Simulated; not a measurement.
A set of 12 reactions (ligand exchange), with CCSD(T)/CBS values in kJ/mol:

| reaction | ΔE |
| --- | --- |
| `O[SiH2]O[SiH2]F` + `O[SiH2]F` → `F[SiH2]O[SiH2]F` + `O[SiH2]O` | 0.3 |
| `BCOC(F)F` + `[NH2][GeH3]` → `B[NH][GeH3]` + `COC(F)F` | -151.5 |
| `C=C[SiH2][SiH2]O` + HI → `C=C[SiH2]I` + `O[SiH3]` | -99.4 |
| `CN([SiH2]O)[SiH](O)F` + `C=N` → `C=N[SiH](O)F` + `CN[SiH2]O` | 27.5 |
| `C[Si](Cl)(Cl)Cl` + CH₃NH₂ → `CN[Si](Cl)(Cl)Cl` + CH₄ | -63.6 |
| `[AlH2][SiH2][ZnH]` + `[OH][AlH][SiH3]` → `[AlH2][SiH2][O][AlH][SiH3]` + `[ZnH2]` | -103.4 |
| `[CH3][GeH2][CH](F)F` + CH₃NH₂ → `C[NH][GeH2][CH3]` + `FCF` | -39.1 |
| `CB(N)[SiH3]` + `C[SiH2][AlH][OH]` → `C[SiH2][AlH][O][SiH3]` + `CBN` | -124.7 |
| `CC[SiH2]O[SiH3]` + `OBS` → `[SiH3]OBS` + `CC[SiH2]O` | 22.3 |
| `BBC(C)=O` + `BS` → `BSB` + `BC(C)=O` | -71.3 |
| `B[CH](Cl)[Zn][F]` + `C=N` → `BN=C` + `[F][Zn][CH2]Cl` | -70.3 |
| `C#[C][Hf]([F])([F])[F]` + HCl → `[F][Hf]([F])([F])[Cl]` + `C#C` | -125.4 |

Isolated molecules relaxed with PBE0-D4/def2-TZVP; ΔE leaves out vibrations. CCSD(T)/CBS is the MP2 limit (def2-TZVPP, def2-QZVPP) plus CCSD(T) − MP2 in def2-TZVPP, frozen cores. This one scheme is used for every species. Functionals use def2-TZVPP. B3LYP here is the variant with VWN-RPA as its local correlation; programs differ in this. def2 core potentials past Kr. For Ge, Hf, I outer-core shells are correlated without core-valence functions, which leaves a few kJ/mol of doubt a bond. Scalar relativity is left out up to krypton. Each species was taken in one conformer, which may not be the lowest. Close contacts that the SMILES don't draw, and that count in the energies: H···Al 1.82 Å in `[AlH2][SiH2][O][AlH][SiH3]`; O···B 1.75 Å in `BC(C)=O`.

Q: Give the mean, mean absolute and largest difference (level minus CCSD(T)/CBS, kJ/mol) for: PBE0-D4, ωB97X-V, B2PLYP, PBE, r2SCAN, B3LYP, HF/def2-TZVPP, MP2/def2-TZVPP, SCS-MP2/def2-TZVPP, CCSD/def2-TZVPP, CCSD(T)/def2-TZVPP, MP2/def2-QZVPP, MP2/CBS(def2), CCSD/CBS(def2). (Best estimate.)

A: The calculation gave: 
| level | mean | mean absolute | largest |
| --- | --- | --- | --- |
| PBE0-D4 | 2.1 | 5.0 | 13.9 |
| ωB97X-V | 0.5 | 3.2 | -7.5 |
| B2PLYP | -0.9 | 4.2 | 13.3 |
| PBE | 4.9 | 10.1 | 23.9 |
| r2SCAN | 0.1 | 5.3 | -12.2 |
| B3LYP | 1.2 | 8.5 | 27.5 |
| HF/def2-TZVPP | -2.6 | 12.4 | 37.1 |
| MP2/def2-TZVPP | -3.5 | 4.7 | -15.4 |
| SCS-MP2/def2-TZVPP | -2.8 | 3.8 | -10.7 |
| CCSD/def2-TZVPP | 1.1 | 2.7 | 6.6 |
| CCSD(T)/def2-TZVPP | 1.1 | 2.2 | 7.6 |
| MP2/def2-QZVPP | -4.3 | 4.5 | -14.8 |
| MP2/CBS(def2) | -4.6 | 4.6 | -15.3 |
| CCSD/CBS(def2) | 0.0 | 2.2 | 6.7 |

The largest T1 diagnostic in the set is 0.019, for `BBC(C)=O` (customary mark 0.02).

CCSD(T)/CBS is a level of theory with its own doubt, and the functionals carry their triple-zeta basis error, so these figures describe this set and don't rank the functionals.

Wall times of runs on species here (2 to 15 atoms): PBE0-D4/def2-TZVPP single point (46 runs), 0.2 to 7.5 s each on 2 to 8 threads, plus one NVIDIA H100 GPU for 2 of the runs; wB97X-V/def2-TZVPP single point (46 runs), 0.6 to 17 s each on 2 to 8 threads, plus one NVIDIA H100 GPU for 2 of the runs; CCSD(T)/def2-QZVPP single point (7 runs), 0.95 to 21 s each on 2 threads; PBE0-D4/def2-TZVP relaxation (46 runs), 0.65 s to 6.6 min each on 2 to 8 threads, plus one NVIDIA H100 GPU for 3 of the runs; CCSD(T)/def2-TZVPP single point (42 runs), 0.25 s to 15 min each on 2 to 8 threads, plus one NVIDIA H100 GPU for 3 of the runs; PBE0-D4/def2-TZVP vibrational analysis (40 runs), 1.5 s to 5.1 min each on 2 to 8 threads, plus one NVIDIA H100 GPU for one of the runs. They ran on various AMD EPYC, Arm Neoverse and Intel Xeon processors (where recorded). Some hosts and some GPUs were shared, so the times are rough. The program was a development build.
